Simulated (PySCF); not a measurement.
A series of related molecules.

All values: wB97X-D/def2-SVPD (PySCF) at GFN2-xTB geometries, gas phase, one conformer each. Core orbitals are frozen in the response; Δα² is half the sum of the squared differences of the principal polarisabilities.

**Question.** Rank by HOMO–LUMO gap, lowest first.
A. `C=N[Si@@H](S)N([SiH3])[SiH3]`
B. `C[Si@@H](S)N([SiH3])[SiH3]`
C. `N#C[Si@@H](S)N([SiH3])[SiH3]`
D. `C=C[Si@H](S)N([SiH3])[SiH3]`
E. `N[Si@@H](S)N([SiH3])[SiH3]`

**Answer.** A (9.71 eV), D (10.17 eV), C (10.38 eV), B (10.62 eV), E (10.88 eV).

**Question.** Rank by mean static polarisability, lowest first.
A. `C[Si@@H](S)N([SiH3])[SiH3]`
B. `[SiH3]N([SiH3])[SiH2]S`
C. `C=C[Si@H](S)N([SiH3])[SiH3]`
D. `C=N[Si@@H](S)N([SiH3])[SiH3]`
E. `N[Si@@H](S)N([SiH3])[SiH3]`

**Answer.** B (15.32 Å³), E (16.37 Å³), A (17.09 Å³), D (17.88 Å³), C (18.62 Å³).

**Question.** Rank by HOMO energy, highest first.
A. `N#C[Si@@H](S)N([SiH3])[SiH3]`
B. `C=C[Si@H](S)N([SiH3])[SiH3]`
C. `[Si@H](N=C)(S)N([SiH3])[SiH3]`

**Answer.** C (-9.02 eV), B (-9.14 eV), A (-9.82 eV).

All values together:

```
                      SMILES                     change     formula  μ (D)  HOMO (eV)  LUMO (eV)  α (Å³)  Δα (Å³)  electrons  α per electron (Å³)
      [SiH3]N([SiH3])[SiH2]S                     parent     H9NSSi3   1.62      -9.18       1.37   15.32     2.28         74                0.207
C=N[Si@@H](S)N([SiH3])[SiH3]  H on Si replaced by N=CH2  CH10N2SSi3   2.29      -9.02       0.69   17.88     4.10         88                0.203
  C[Si@@H](S)N([SiH3])[SiH3]    H on Si replaced by CH3   CH11NSSi3   1.50      -9.05       1.57   17.09     2.22         82                0.208
 C=C[Si@H](S)N([SiH3])[SiH3]  H on Si replaced by vinyl  C2H11NSSi3   1.46      -9.14       1.03   18.62     4.09         88                0.212
N#C[Si@@H](S)N([SiH3])[SiH3]     H on Si replaced by CN   CH8N2SSi3   3.04      -9.82       0.56   17.11     4.11         86                0.199
  N[Si@@H](S)N([SiH3])[SiH3]    H on Si replaced by NH2   H10N2SSi3   1.92      -9.26       1.62   16.37     3.70         82                0.200
```

Conformers: `[SiH3:1][N:2]([SiH3:3])[SiH2:4][SH:5]` with Si1–N2–Si4–S5 -81°, N2–Si4–S5–H -45°; `[CH2:1]=[N:2][Si@@H:3]([SH:4])[N:5]([SiH3:6])[SiH3:7]` with C1–N2–Si3–S4 -124°, N2–Si3–S4–H -31°, N2–Si3–N5–Si6 -119°; `[CH3:1][Si@@H:2]([SH:3])[N:4]([SiH3:5])[SiH3:6]` with C1–Si2–S3–H 164°, C1–Si2–N4–Si5 -58°; `[CH2:1]=[CH:2][Si@H:3]([SH:4])[N:5]([SiH3:6])[SiH3:7]` with C1–C2–Si3–S4 6°, C2–Si3–S4–H 54°, C2–Si3–N5–Si6 112°; `[N:1]#[C:2][Si@@H:3]([SH:4])[N:5]([SiH3:6])[SiH3:7]` with C2–Si3–S4–H -41°, C2–Si3–N5–Si6 -126°; `[NH2:1][Si@@H:2]([SH:3])[N:4]([SiH3:5])[SiH3:6]` with H–N1–Si2–S3 -174° and 47°, N1–Si2–S3–H 56°, N1–Si2–N4–Si5 -139°.

**Question.** Give the shifts from the parent, `[SiH3]N([SiH3])[SiH2]S`.

**Answer.** 
```
                      SMILES  change in μ (D)  change in HOMO (eV)  change in LUMO (eV)  change in mean α (Å³)
C=N[Si@@H](S)N([SiH3])[SiH3]            +0.67                +0.16                -0.68                  +2.56
  C[Si@@H](S)N([SiH3])[SiH3]            -0.12                +0.13                +0.20                  +1.77
 C=C[Si@H](S)N([SiH3])[SiH3]            -0.16                +0.04                -0.34                  +3.30
N#C[Si@@H](S)N([SiH3])[SiH3]            +1.42                -0.64                -0.81                  +1.79
  N[Si@@H](S)N([SiH3])[SiH3]            +0.30                -0.08                +0.25                  +1.05
```

**Question.** How closely does the mean polarisability follow the number of electrons in this set?

**Answer.** The correlation coefficient is 0.93; α per electron runs from 0.199 to 0.212 Å³.

Timing: 6 timed runs behind this (TDDFT wB97X-D/def2-SVPD; inputs of 14 to 18 atoms) took 1.7 to 2.6 min of wall time each (median 2.1 min), on one thread of Intel Xeon at 2.5 GHz. The hosts were shared with other jobs, which can slow a run.
